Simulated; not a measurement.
A set of 12 reactions (ligand exchange), with CCSD(T)/CBS values in kJ/mol:

```
                                                                               reaction      ΔE
                    `[OH][Ge]([OH])([SH])[SH]` + HCl → `[OH][Ge]([OH])([SH])[Cl]` + H₂S   -18.9
                    `[SiH3][SiH2]S[SiH3]` + `BNC=C` → `BN(C=C)[SiH2][SiH3]` + `[SiH3]S`    34.9
                       `F[C@H]1C[C@@H]1[ZnH]` + `N=C(O)O` → `OC(O)=[N][ZnH]` + `FC1CC1`   -54.0
                          `NB(F)O[SiH3]` + `C#C[SiH2]S` → `C#C[SiH2]S[SiH3]` + `NB(O)F`    27.7
                     `C[N](C)[Ga]([OH])[N](C)C` + H–F → `C[N](C)[Ga]([F])[N](C)C` + H₂O   -36.0
                  `O[SiH2][S][GeH3]` + `O[SiH](F)S` → `F[SiH](S)[O][GeH3]` + `O[SiH2]S`    12.9
                      `C[N](C)[Ga]([OH])[N](C)C` + H–F → `C[N](C)[Ga]([OH])[F]` + `CNC`   -54.8
                                          `CC(S)[SiH2]F` + `BCS` → `BCS[SiH2]F` + `CCS`   -64.9
                                 `OC#C[CH2][GaH2]` + `C[SeH]` → `C[Se][GaH2]` + `CC#CO`  -125.4
                              `O[SiH2][S][GeH3]` + H₂Se → `O[SiH2][SeH]` + `[SH][GeH3]`     5.2
                                              `CC(S)[SiH2]F` + NH₃ → `N[SiH2]F` + `CCS`   -66.7
`[SiH3][CH]1[CH2][GeH2]1` + `[OH][Zn][SH]` → `[SiH3][O][Zn][SH]` + `[CH2]1[CH2][GeH2]1`   -93.5
```

Gas-phase electronic energies from the program, PBE0-D4/def2-TZVP geometries. CCSD(T)/CBS adds triple-zeta CCSD(T) − MP2 to the extrapolated MP2 energy (def2 sets, frozen cores). This one scheme is used for every species. DFT in def2-TZVPP. B3LYP here is the variant with VWN-RPA as its local correlation; programs differ in this. For Ga, Ge, Se outer-core shells are correlated without core-valence functions, which leaves a few kJ/mol of doubt a bond. Scalar relativity is left out up to krypton. One conformer a species, not always the lowest.

(1) Give the mean, mean absolute and largest difference (level minus CCSD(T)/CBS, kJ/mol) for: PBE-D4, r2SCAN-D4, ωB97X-V, B2PLYP, PBE, r2SCAN, B3LYP, HF/def2-TZVPP, HF/def2-QZVPP, MP2/def2-QZVPP, SCS-MP2/def2-QZVPP, HF/CBS(def2), MP2/CBS(def2), CCSD/CBS(def2). (Estimate.)

The largest T1 diagnostic in the set is 0.016, for `[OH][Zn][SH]` (customary mark 0.02).

CCSD(T)/CBS is a level of theory with its own doubt, and the functionals carry their triple-zeta basis error, so these figures describe this set and don't rank the functionals.

Answers

(1) Computed: 
```csv
level,mean,mean absolute,largest
PBE-D4,1.8,6.2,14.6
r2SCAN-D4,-2.2,4.0,-16.4
ωB97X-V,-2.7,3.8,-16.9
B2PLYP,-4.4,6.0,-20.1
PBE,-0.5,6.7,-20.3
r2SCAN,-2.8,4.7,-20.4
B3LYP,-5.8,8.7,-29.5
HF/def2-TZVPP,-12.5,17.0,-41.7
HF/def2-QZVPP,-13.1,17.7,-43.3
MP2/def2-QZVPP,0.1,1.2,-3.0
SCS-MP2/def2-QZVPP,-2.4,3.4,-8.4
HF/CBS(def2),-13.2,17.8,-43.5
MP2/CBS(def2),0.6,2.3,-4.8
CCSD/CBS(def2),-1.5,2.3,-4.9
```

Wall times of runs on species here (2 to 21 atoms): PBE-D4/def2-TZVPP single point (43 runs), 0.2 to 13 s each on 2 to 4 threads, plus one NVIDIA H100 GPU for 4 of the runs; r2SCAN-D4/def2-TZVPP single point (43 runs), 0.45 to 12 s each on 2 to 4 threads, plus one NVIDIA H100 GPU for 4 of the runs; CCSD(T)/def2-QZVPP single point (6 runs), 0.75 to 10 s each on 2 threads; MP2/def2-QZVPP single point (33 runs), 5.5 to 34 s each on 2 to 4 threads, plus one NVIDIA H100 GPU for 4 of the runs; PBE0-D4/def2-TZVP relaxation (43 runs), 0.6 to 85 s each on 2 to 4 threads, plus one NVIDIA H100 GPU for 4 of the runs; PBE0-D4/def2-TZVP vibrational analysis (39 runs), 0.8 s to 3.4 min each on 2 to 4 threads, plus one NVIDIA H100 GPU for one of the runs. They ran on various AMD EPYC, Arm Neoverse and Intel Xeon processors (where recorded). Some hosts and some GPUs were shared with other jobs. The program was a development build.
